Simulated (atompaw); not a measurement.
Logarithmic derivatives: Kr, PAW (atompaw)

Kr (Z = 36), PAW, made with atompaw 4.2.0.5 (LDA (PW92), scalar-relativistic). Core [Ar], reference 3d10 4s2 4p6. Waves: 4s (bound): rc 1.40 bohr; 4s channel at 0.05 Ry: rc 1.40 bohr; 4p (bound): rc 1.20 bohr; 4p channel at 0.35 Ry: rc 1.20 bohr; 3d (bound): rc 0.95 bohr; 3d channel at -3.65 Ry: rc 0.95 bohr. Local part: bessel scheme, radius 0.95 bohr. Core correction: smooth core density matched at 1.35 bohr. Augmentation charge: besselshape compensation charge, radius 1.20 bohr; PAW radius 1.40 bohr; waves and projectors: custom polynom2 7 10 vanderbiltortho.

The phase is arctan(r·u′/u) with u = r·R(r), unwrapped; energies in Ry, scanned from -8 to 5 Ry. A pole is an energy at which the radial function vanishes at the test radius. The pseudo phase is shifted by a multiple of π to meet the all-electron one at the reference energy, and phase errors are pseudo minus all-electron; the curves can meet again beyond the range given. Levels narrower than the energy grid can be missing from the lists of poles.

Problem. For each channel, where are the poles, and over which energies does the pseudopotential scatter like the atom?

Solution.

```
channel  radius (bohr)  reference energy (Ry)  poles, all-electron  poles, pseudo  unbroken range about the reference energy with phases within 0.05 rad  phase error 1 Ry above the reference energy (rad)
      s           1.40                  -1.71                 none           none                                                        the whole range                                             +0.000
      p           1.40                  -0.69                 none           1.78                                                              below 1.7                                             -0.000
      d           1.40                  -6.01                -5.76          -5.76                                                        the whole range                                             +0.000
```

A Bessel basis up to 400 Ry misses an occupied level by 2.02 Ry, so cutoffs were not judged. Note: ghost state, extra bound levels that the all-electron valence spectrum of the same l lacks: s at -350.9 eV (other channels not judged).

Phases in the d channel:

| E (Ry) | all-electron | pseudo |
| --- | --- | --- |
| -8.00 | 1.269 | 1.269 |
| -7.52 | 1.238 | 1.238 |
| -7.04 | 1.181 | 1.181 |
| -6.56 | 0.995 | 0.996 |
| -6.08 | -1.036 | -1.033 |
| -5.60 | -1.646 | -1.646 |
| -5.12 | -1.743 | -1.743 |
| -4.64 | -1.788 | -1.788 |
| -4.16 | -1.819 | -1.819 |
| -3.68 | -1.843 | -1.843 |
| -3.20 | -1.867 | -1.867 |
| -2.72 | -1.890 | -1.890 |
| -2.24 | -1.914 | -1.914 |
| -1.76 | -1.941 | -1.941 |
| -1.28 | -1.972 | -1.972 |
| -0.80 | -2.007 | -2.007 |
| -0.32 | -2.050 | -2.050 |
| 0.16 | -2.102 | -2.102 |
| 0.64 | -2.168 | -2.167 |
| 1.12 | -2.253 | -2.252 |
| 1.60 | -2.366 | -2.365 |
| 2.08 | -2.521 | -2.518 |
| 2.56 | -2.733 | -2.728 |
| 3.04 | -3.011 | -3.003 |
| 3.52 | -3.332 | -3.322 |
| 4.00 | -3.641 | -3.630 |
| 4.48 | -3.891 | -3.882 |
| 4.96 | -4.077 | -4.069 |

Time and hardware: the atompaw run behind this took 4.9 s on one thread (processor not recorded).
